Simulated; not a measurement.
All-electron atom: Rn IV in [Hg] 6p3. All-electron calculation, scalar-relativistic Kohn-Sham, Wu-Cohen GGA, spin-polarised, spherical densities, finite nucleus; open shells are filled with parallel spins first (spin-orbit coupling, left out, can overturn this in heavy ions); Fermi nuclear charge, rms radius 5.6915 fm. Program: a radial shooting solver on a logarithmic mesh with Libxc functionals.

Unscreened Slater integrals over Kohn-Sham orbitals (eV). They are taken over the spin-up orbitals.

\begin{tabular}{lr}
integral & value \\ \hline
F0(6p,6p) & 11.383 \\
F2(6p,6p) & 6.2942 \\
F0(6p,6s) & 12.342 \\
G1(6p,6s) & 7.8329 \\
F0(6p,5d) & 13.804 \\
F2(6p,5d) & 4.6492 \\
G1(6p,5d) & 1.6023 \\
G3(6p,5d) & 1.4544 \\
F0(6p,5p) & 14.171 \\
F2(6p,5p) & 3.7952 \\
G0(6p,5p) & 0.66346 \\
G2(6p,5p) & 0.90927 \\
F0(6s,6s) & 13.745 \\
F0(6s,5d) & 16.148 \\
G2(6s,5d) & 3.1209 \\
F0(6s,5p) & 16.724 \\
G1(6s,5p) & 1.3998 \\
F0(5d,5d) & 22.832 \\
F2(5d,5d) & 12.057 \\
F4(5d,5d) & 8.1365 \\
F0(5d,5p) & 25.002 \\
F2(5d,5p) & 12.890 \\
G1(5d,5p) & 15.907 \\
G3(5d,5p) & 9.9703 \\
F0(5p,5p) & 28.086 \\
F2(5p,5p) & 15.168 \\
\end{tabular}

Derived for the open shells (J is the average intra-shell exchange parameter used in DFT+U). 6p: J = F2/5 = 1.259 eV.

Run time: the calculation behind this took 0.25 s of wall time on one thread (processor not recorded).
